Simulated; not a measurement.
Someone meant to run HF/cc-pVTZ on hydrogen selenide (H2Se), singlet, geometry from GFN2-xTB.

Here is a job for the program.
Input:
```yaml
crystal:
  periodic: [false, false, false]
  atoms:
    - {symbol: Se, position_ang: [-0.00212195, 0.05573074, -0.00140146]}
    - {symbol: H, position_ang: [-0.99156528, -0.98670710, 0.01758038]}
    - {symbol: H, position_ang: [1.06371165, -0.90813823, 0.03006913]}
basis:
  gaussian:
    orbitals: cc-pVTZ
hamiltonian:
  xc: hf
scf: {max_iter: 200}
```

Output, abridged:

```
Error: invalid value for `basis.gaussian`: such a run doesn't read scf.max_iter; remove what it names
```

### Question
What went wrong, and how is it mended?

### Answer
A plane-wave key was typed in a Gaussian-basis run. The program stops before any SCF cycle: `Error: invalid value for 'basis.gaussian': such a run doesn't read scf.max_iter; remove what it names`. Mend: drop it.
```diff
   xc: hf
-scf: {max_iter: 200}
```
The mended run converges to -2401.04836 Eh.
